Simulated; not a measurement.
`S=C[SiH2][SnH3]` + `CCN` → `CCNC=S` + `[SiH3][SnH3]`  (substitution at a C–Si bond)

Gas-phase electronic energies from the program, PBE0-D4/def2-TZVP geometries. CCSD(T)/CBS adds triple-zeta CCSD(T) − MP2 to the extrapolated MP2 energy (def2 sets, frozen cores). Functionals use def2-TZVPP. Elements past krypton have def2 core potentials. For Sn outer-core shells are correlated without core-valence functions, which leaves a few kJ/mol of doubt a bond. One conformer a species, not always the lowest.

| level | ΔE (kJ/mol) | difference from CCSD(T)/CBS |
| --- | --- | --- |
| PBE-D4 | -61.4 | -19.7 |
| r2SCAN-D4 | -64.2 | -22.5 |
| ωB97X-V | -58.5 | -16.8 |
| r2SCAN | -64.3 | -22.6 |
| PBE0 | -62.6 | -20.9 |
| MP2/def2-TZVPP | -46.9 | -5.2 |
| HF/def2-QZVPP | -60.2 | -18.5 |
| MP2/def2-QZVPP | -45.3 | -3.6 |
| HF/CBS(def2) | -60.1 | -18.4 |
| MP2/CBS(def2) | -44.3 | -2.6 |
| CCSD(T)/CBS | -41.7 | 0 |

Largest T1 diagnostic among the species: 0.015.

In def2-TZVPP, CCSD(T) changes the Hartree–Fock value by +16.2 kJ/mol (the triples alone add +0.0 kJ/mol) and MP2 changes it by +13.6 kJ/mol.

CCSD(T)/CBS has its own doubt, a few kJ/mol and more with outer-core shells, so smaller differences from it don't rank the levels.

Wall times of runs on species here (8 to 12 atoms): PBE-D4/def2-TZVPP single point (4 runs), 1.2 to 3.6 s each; CCSD(T)/def2-TZVPP single point (4 runs), 19 s to 3.5 min each. They ran on 2 to 4 threads of Arm Neoverse V1 (where recorded). Some hosts were shared with other jobs. The program was a development build.
